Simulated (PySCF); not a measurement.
## Bi(CH3)2F3 at several levels of theory

Computed with PySCF 2.14.0 (density fitting, no spin-orbit coupling) at the geometry relaxed with r2SCAN:

```xyz
12
Bi(CH3)2F3 (singlet)
Bi    0.0000    0.0000    0.0000
C     0.0000    0.0000    2.2314
H    -0.7737    0.7276    2.5016
H    -0.2432   -1.0338    2.5016
H     1.0169    0.3063    2.5016
C     0.0000    0.0000   -2.2314
H    -0.7737    0.7276   -2.5016
H     1.0169    0.3063   -2.5016
H    -0.2432   -1.0338   -2.5016
F     1.9882    0.5780    0.0000
F    -1.4946    1.4328    0.0000
F    -0.4936   -2.0108    0.0000
```

```csv
level,basis,state,HOMO (eV),gap (eV),charge on Bi1 (e),dipole about the centre of mass (D),largest force component (eV/Å)
r2SCAN,"Bi def2-SVP with ECP60, C def2-SVP, H def2-SVP, F def2-SVP",singlet,-7.66,4.16,1.28,0.00,0.02
PBE,the same,singlet,-7.28,3.75,1.11,0.00,0.36
BLYP,the same,singlet,-7.10,3.70,1.08,0.00,0.58
BP86,the same,singlet,-7.38,3.74,1.11,0.00,0.38
r2SCAN,"Bi def2-TZVP with ECP60, C def2-TZVP, H def2-TZVP, F def2-TZVP",singlet,-8.01,4.34,1.44,0.00,0.31
r2SCAN,"Bi x2c-SVPall, C x2c-SVPall, H x2c-SVPall, F x2c-SVPall",singlet,-7.66,4.17,1.38,0.00,0.32
```

Charges are Mulliken's, which hang on the basis. The relaxation used the grid (50, 194), these runs (75, 302) or, all-electron (x2c bases, spin-free X2C Hamiltonian), (99, 590).

What does B3LYP with Bi def2-SVP with ECP60, C def2-SVP, H def2-SVP, F def2-SVP give here?

state singlet, HOMO (eV) -8.45, gap (eV) 5.44, charge on Bi1 (e) 1.24, dipole about the centre of mass (D) 0.00, largest force component (eV/Å) 0.16. Time: 7.5 s on 2 threads of Arm Neoverse V2 (shared host), from an already converged density.

In the first row's basis the gap widens with exact exchange: 3.7 to 4.2 eV for BLYP, BP86, PBE, r2SCAN (none); 5.4 eV for B3LYP (a fixed share).

No frequency check is given that shows the relaxed geometry to be a minimum.
